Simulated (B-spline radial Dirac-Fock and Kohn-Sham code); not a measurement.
**X-ray emission lines of Th⁵⁸⁺**

System: thorium as Th⁵⁸⁺ in the configuration [Ar] 3d10 4s2 4p2.

Model: Dirac-Fock energy differences between relaxed states, corrected for Breit and QED terms. Program: a radial B-spline solver. A line energy is the difference of two single-hole energies; the list is a selection of electric-dipole transitions between resolved j subshells. No correlation.

```
 line  energy (eV)  wavelength (Å)
 K-M3     105857.8         0.11712
 K-M2     105035.5         0.11804
 K-L3      93404.8         0.13274
 K-L2      89997.9         0.13776
L2-N1      19035.2         0.65134
L1-M3      16631.9         0.74546
L2-M4      16376.1         0.75710
L1-M2      15809.6         0.78424
L3-N1      15628.3         0.79333
L2-M1      14697.5         0.84357
L3-M5      13137.9         0.94372
L3-M4      12969.3         0.95598
L3-M1      11290.7          1.0981
M2-N1       3997.7          3.1014
M3-N1       3175.3          3.9046
```

Values without a named source are computed, but for edge energies of neutral atoms, which are taken from tables.
